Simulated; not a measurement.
The numbers below are computed, except where a source is named.
Isoelectronic series with 17 electrons, each ion in its NIST ground configuration. Code: a radial shooting solver on a logarithmic mesh with Libxc functionals. Model: scalar-relativistic Kohn-Sham, r2SCAN, spin-unpolarised, spherical densities, finite nucleus; meta-GGA in the generalised Kohn-Sham scheme; Fermi nuclear charge, rms radius of each element as measured or else 0.836 A^(1/3) + 0.57 fm. Total energies (hartree) and orbital eigenvalues (eV):

ion    configuration  E (hartree)         3p         3s
Cl      [Ne] 3s2 3p5   -461.58495    -8.9174   -21.6005
Ti5+    [Ne] 3s2 3p5   -846.74893  -111.0675  -137.1344
Co10+   [Ne] 3s2 3p5  -1355.11596  -293.1350  -333.5782
Ge15+   [Ne] 3s2 3p5  -1988.32379  -552.9477  -609.3362
Rb20+   [Ne] 3s2 3p5  -2748.69978  -890.5661  -965.3116
Mo25+   [Ne] 3s2 3p5  -3639.15288  -1306.613  -1403.201
Ag30+   [Ne] 3s2 3p5  -4663.20864  -1802.013  -1925.280
Te35+   [Ne] 3s2 3p5  -5825.06148  -2377.924  -2534.382
La40+   [Ne] 3s2 3p5   -7129.6890  -3035.714  -3233.965
Sm45+   [Ne] 3s2 3p5   -8582.9172  -3776.964  -4028.178
Ho50+   [Ne] 3s2 3p5  -10191.6801  -4603.464  -4922.031
Hf55+   [Ne] 3s2 3p5  -11964.0868  -5517.227  -5921.508
Ir60+   [Ne] 3s2 3p5  -13909.8720  -6520.497  -7033.873
Pb65+   [Ne] 3s2 3p5  -16040.4638  -7615.767  -8267.850
Fr70+   [Ne] 3s2 3p5  -18369.4601  -8805.797  -9634.016
U75+    [Ne] 3s2 3p5  -20913.7180  -10093.62  -11145.56

Time and hardware: 16 timed runs behind this needed 0.05 to 0.06 s of wall time each (median 0.06 s), on one thread (processor not recorded).
